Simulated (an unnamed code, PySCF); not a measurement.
B(F)(OH)2(NH3) (BFH5NO2), SMILES N.OB(O)F (of its parts, which are bonded in the computed structure), neutral, multiplicity 1. Atoms are numbered in the order given.

```xyz
10

B     -0.1603     0.0600     0.1108
F      0.1428     1.4244     0.1928
O     -0.0263    -0.6183     1.3480
H      0.3050    -0.0126     2.0204
O     -1.2907    -0.2839    -0.6643
H     -2.0275    -0.4868    -0.0779
N      1.1033    -0.5035    -0.9056
H      1.0561    -1.5228    -0.9519
H      2.0246    -0.2263    -0.5629
H      0.9705    -0.1286    -1.8473
```
Charge 0, spin multiplicity 1.

The structure is a stationary point at B3LYP-D3(BJ)/def2-SVP. The structure was generated by enumeration; whether it is a known compound was not checked. Other conformers were not sampled.

Vertical ionisation energy (IE) and electron affinity (EA) in eV. Rows of orbital energies are one-electron estimates. Where ΔSCF, EOM or ADC give a negative EA the extra electron is unbound and the value depends on the basis.

```tsv
level	IE	EA
−ε(HOMO), −ε(LUMO), B3LYP/def2-TZVP (PySCF)	7.80	0.18
−ε(HOMO), −ε(LUMO), PBE/def2-TZVP (PySCF)	6.31	0.63
ΔSCF, CAM-B3LYP/def2-SVPD (unnamed code), final states of multiplicity 2 and 2	___	___
ΔSCF, PBE/def2-SVPD (unnamed code), final states of multiplicity 2 and 2	10.06	-0.78
```

Question: Fill in the missing entries. (Estimate from the structure and the level; the computed values follow.)

Answer: 
- ΔSCF, CAM-B3LYP/def2-SVPD (unnamed code), final states of multiplicity 2 and 2, IE: 10.88
- ΔSCF, CAM-B3LYP/def2-SVPD (unnamed code), final states of multiplicity 2 and 2, EA: -1.02

Question: What vertical singlet–triplet gap does ΔSCF give with CAM-B3LYP/def2-SVPD (unnamed code) and with PBE/def2-SVPD (unnamed code)? (Estimate from the structure and the level; the computed values follow.)

Answer: 7.38 and 6.30 eV (triplet above singlet where positive).
